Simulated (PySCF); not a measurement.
## A single-point calculation

[NoOF]− (singlet). PySCF 2.14.0, RKS PBE0, No Stuttgart RSC 1997 with ECP60, O def2-SVP, F def2-SVP; non-relativistic Hamiltonian with scalar-relativistic core potentials where named; density fitting; no spin-orbit coupling. Purpose: finer grid at the relaxed geometry.

```python
mol = gto.M(atom='''
No    -0.00311     0.00000    -0.29421
O      1.62573     0.00000     0.79539
F     -1.78428     0.00000     0.87542''',
    basis={'No': 'Stuttgart RSC 1997', 'O': 'def2-SVP', 'F': 'def2-SVP'},
    ecp={'No': 'Stuttgart RSC 1997'},
    charge=-1, spin=0)
mf = dft.RKS(mol, xc='PBE0')
mf.grids.atom_grid = (75, 302)  # f atoms: unpruned, at least (60, 302)
mf = mf.density_fit()  # fitting sets: No AutoAux, O def2-universal-JKFIT, F def2-universal-JKFIT
mf.conv_tol = 1e-09; mf.max_cycle = 55
mf.kernel(dm0)  # dm0: converged density of the relaxed state
mf.nuc_grad_method().kernel()
```

Run from Python with OMP_NUM_THREADS=2; the lines above give its settings. Where DIIS fails, smearing, a level shift and second-order steps follow.
It took 20 s on 2 threads of Arm Neoverse V2, with other jobs on the host, with gradient, populations and further properties, from an already converged density.

Where do the frontier levels lie, over both spins?

HOMO 0.20 eV, LUMO 1.35 eV. The gap is small, and the closed shell wasn't tested for a lower spin-broken solution. The highest filled level lies above zero, as often for anions with such functionals and bases; it isn't the detachment energy.

What are the Mulliken charges and spins?


```
atom  charge (e)  spin (e)
 No1       0.268     0.000
  O2      -0.704     0.000
  F3      -0.565     0.000
```

What forces act on the atoms (eV/Å)?


```
No  0.00 0.00 0.00
O   0.00 0.00 0.01
F   0.00 0.00 0.00
```
Forces carry noise of the integration grid, about 0.01 to 0.03 eV/Å.
